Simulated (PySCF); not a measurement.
**Dipole moment and polarisability of Cu(NCMe)Br**

Cu(NCMe)Br, C₂H₃BrCuN (singlet state).
Structure used (PBE0-D3(BJ)/def2-SVP), in Å, numbered top down from 1:
```xyz
8
C2H3BrCuN angstrom
Cu    -0.012    0.084   -2.707
N      0.015    0.006   -0.855
C      0.027   -0.028    0.300
C      0.038   -0.073    1.746
H      0.295    0.917    2.150
H      0.779   -0.807    2.093
H     -0.955   -0.364    2.118
Br    -0.048    0.178   -4.927
```

Level: B3LYP/def2-SVPD (PySCF), static field, nuclei fixed, core orbitals frozen in the response. The polarisability tensor in these axes (au):

```
x    59.71  -0.04   0.93
y    -0.04  59.80  -2.69
z     0.93  -2.69 131.81
```

Q: Diagonalise the tensor; give its mean and Δα, where Δα² is half the sum of the squared differences of the eigenvalues.

A: Principal values 59.70, 59.70 and 131.92 au; mean 83.77 au = 12.41 Å³ = 13.81 × 10⁻⁴⁰ C²·m²/J; Δα = 72.23 au (86 % of the mean).

Q: What is the dipole moment, and where does it point?

A: (0.15, -0.42, 11.30) D, 11.31 D in size, pointing from the negative to the positive side. Measured along this direction, the outermost atoms are Br8 at the negative end and H6, H5 and H7 at the positive end.

Q: What would n − 1 = 2πNα be for an ideal gas of these molecules at 500 K and 1 atm, electronic part alone?

A: N = p/kT = 1.4678 × 10¹⁹ cm⁻³, so n − 1 = 2π × N × 12.41 × 10⁻²⁴ cm³ = 1145 × 10⁻⁶ at long wavelengths, for an ideal gas.

Q: Form Σ f/ω² (atomic units) for the 15 lowest TDDFT singlets, given as eV and f, and set it beside the mean polarisability, which is this sum over all singlets: 4.04, 0.0000; 4.07, 0.0000; 4.07, 0.0000; 4.43, 0.0091; 4.44, 0.0093; 4.47, 0.2097; 4.74, 0.0104; 4.74, 0.0104; 4.98, 0.0000; 4.98, 0.0000; 5.09, 0.0008; 5.09, 0.0008; 5.28, 0.0106; 5.45, 0.0317; 5.45, 0.0316.

A: They add up to 11.04 au, 13.2 % of the 83.77 au; the largest single term is 7.75 au, from the state at 4.47 eV. Terms in order: 0.00, 0.00, 0.00, 0.34, 0.35, 7.75, 0.34, 0.34, 0.00, 0.00, 0.02, 0.02, 0.28, 0.79, 0.79 au. Higher excitations give the rest. The strengths listed sum to 0.324.

Q: Orientational against electronic polarisability at 400 K (dilute gas, rigid molecules)?

A: In Gaussian units μ²/3kT = 771.99 Å³ against 12.41 Å³, a ratio of 62.19; the Debye molar polarisation (4π/3)N_A(α + μ²/3kT) is 1978.7 cm³/mol, leaving out the vibrational part.

Geometry: PBE0-D3(BJ)/def2-SVP; no solvent, vibrations or thermal averaging. The calculation is non-relativistic, for bromine too.

Timing: the TDDFT B3LYP/def2-SVPD run behind this (8 atoms in its input) took 56 s (wall time) on one thread of Arm Neoverse N1, with a peak memory of 0.7 GiB. The host was shared with other jobs, which can slow a run.
